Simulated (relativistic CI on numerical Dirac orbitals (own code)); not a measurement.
# Ac45+: computed level list

Calculated at this level of theory: Dirac-Coulomb-Breit CI, orbitals from a KLI potential per configuration, model QED, unscaled Slater integrals (own radial code, finite nucleus).

Configuration list (outside the closed core [Ar] 3d10): 4s2 4p6 4d8, 4s2 4p6 4d7 4f, 4s2 4p5 4d9, 4s2 4p5 4d8 4f, 4s 4p6 4d9, 4s 4p6 4d8 4f, 4s2 4p6 4d7 5s, 4s2 4p6 4d6 4f 5s, 4s2 4p6 4d7 5p, 4s2 4p5 4d8 5s, 4s2 4p6 4d7 5f, 4p6 4d9 4f, 4s2 4p6 4d6 5s 5p, 4s 4p6 4d7 4f 5s, 4s2 4p5 4d8 5d, 4s2 4p6 4d7 6p, 4s 4p6 4d8 5p, 4s2 4p6 4d7 6f, 4s2 4p5 4d8 5g, 4p6 4d9 5p, 4s2 4p5 4d8 6s, 4p6 4d8 4f 5s, 4s2 4p6 4d7 7p, 4p6 4d10, 4p5 4d10 4f, 4p6 4d9 5s, 4p5 4d10 5s, 4p5 4d9 4f 5s. Double excitations out of closed p, d and f shells are left out; levels of such configurations are missing from the list, as are those of other unlisted configurations, and high levels can miss mixing partners. These lack a partner that the ground configuration has and come out too high: 4s2 4p5 4d8 5d, 4s2 4p5 4d8 5g, 4s2 4p5 4d8 6s.

The lowest level is 4s2 4p6 4d8 3F_4, with 85 % of that term; Hund's rules for 4s2 4p6 4d8 give 3F with J = 4, in agreement.

```csv
No.,Configuration,Term,J,E (cm⁻¹),%,Next component (%),Landé g
1,4s2 4p6 4d8,3F,4,0,85,14 1G,1.207
2,4s2 4p6 4d8,1D,2,38988,49,42 3P,1.177
3,4s2 4p6 4d8,3P,0,131281,50,50 1S,
4,4s2 4p6 4d8,3F,3,362877,100,,1.077
5,4s2 4p6 4d8,3P,2,404167,51,30 3F,1.148
6,4s2 4p6 4d8,3P,1,423404,100,,1.495
7,4s2 4p6 4d8,1G,4,426089,85,14 3F,1.030
8,4s2 4p6 4d8,3F,2,757886,61,32 1D,0.821
9,4s2 4p6 4d8,1S,0,867695,50,50 3P,
10,4d7(2G) 4f,3G°,4,2129745,28,17 5G°,1.126
11,4d7(4F) 4f,5G°,5,2141812,31,22 3G°,1.174
12,4d7(2G) 4f,3D°,3,2142738,20,16 3F°,1.259
13,4d7(2G) 4f,3P°,2,2154962,19,18 5P°,1.419
14,4d7(2D) 4f,3F°,2,2163999,34,20 3D°,1.045
15,4d7(4F) 4f,5H°,6,2168103,23,23 3H°,1.143
16,4d7(4F) 4f,3I°,7,2176543,32,21 3K°,1.093
17,4d7(2P) 4f,3D°,1,2181211,58,13 5D°,0.731
18,4d7(2P) 4f,3G°,4,2195147,30,21 1G°,1.060
19,4d7(2P) 4f,3F°,3,2207952,32,27 3G°,1.030
20,4s2 4p5 4d9,3F°,4,2212001,80,14 4s2 4p6 4d7 4f 3F°,1.231
21,4s2 4p5 4d9,1D°,2,2214448,28,21 3P°,1.172
22,4d7(2D) 4f,3P°,0,2231975,58,35 5D°,
23,4s2 4p5 4d9,3D°,3,2233563,26,22 4s2 4p6 4d7 4f 3D°,1.169
24,4d7(4F) 4f,3H°,6,2248661,44,28 5G°,1.160
25,4d7(2D) 4f,3F°,3,2257579,33,16 3G°,1.058
26,4d7(4F) 4f,5I°,8,2258104,55,38 3K°,1.180
27,4s2 4p6 4d7 4f,3G°,5,2260305,22,21 3H°,1.090
28,4d7(2D) 4f,3P°,1,2268320,34,27 3D°,1.065
29,4d7(4F) 4f,5H°,7,2276300,43,40 3I°,1.174
30,4d7(2D) 4f,3G°,4,2278395,30,20 3F°,1.071
31,4d7(4F) 4f,3D°,2,2278473,33,22 1D°,1.123
32,4d7(2D) 4f,3D°,2,2282817,31,21 3F°,1.050
33,4d7(2P) 4f,3G°,5,2312132,45,23 3H°,1.131
34,4d7(2P) 4f,3F°,4,2337637,34,23 1G°,1.123
35,4s2 4p5 4d9,1P°,1,2349083,30,22 3P°,1.195
36,4d7(2D) 4f,3H°,6,2357355,49,29 5G°,1.179
37,4s2 4p5 4d9,3D°,3,2358118,20,18 4s2 4p6 4d7 4f 3D°,1.286
38,4d7(2D) 4f,3F°,4,2380343,42,14 3G°,1.177
39,4s2 4p6 4d7 4f,3H°,5,2385652,22,16 3G°,1.112
40,4d7(4F) 4f,5D°,4,2385855,22,17 3F°,1.163
41,4d7(2D) 4f,3P°,2,2393198,30,23 3D°,1.204
42,4d7(2G) 4f,3P°,1,2403120,28,23 3D°,1.339
43,4s2 4p6 4d7 4f,3D°,2,2406135,24,20 3F°,1.087
44,4d7(2D) 4f,3G°,5,2416661,41,23 5F°,1.159
45,4d7(2D) 4f,3D°,3,2420744,26,18 3G°,1.128
```

Energies count from the lowest computed level; ° marks odd parity. Percentages are summed over parent terms; the parents shown are those of the largest component, closed shells are left out there.

The mean weight of the leading LS term, summed over parents, in these 45 levels is 41 %, and that of the leading jj configuration (from the same eigenvectors) 85 %, so jj coupling describes them better and the LS labels are nominal.

At this charge energies of transitions that change n are usually good to better than 1 %, and those within a shell (Δn = 0) to a few per cent.

LS names give the leading component of a level, which can be under half, so a name can repeat, a term be missing and a line seem to break the LS rules.

Run time: the calculation behind this took 4.3 s (wall time) on one thread of Intel Xeon 6975P-C (Granite Rapids). The host was shared, so the time is rough.
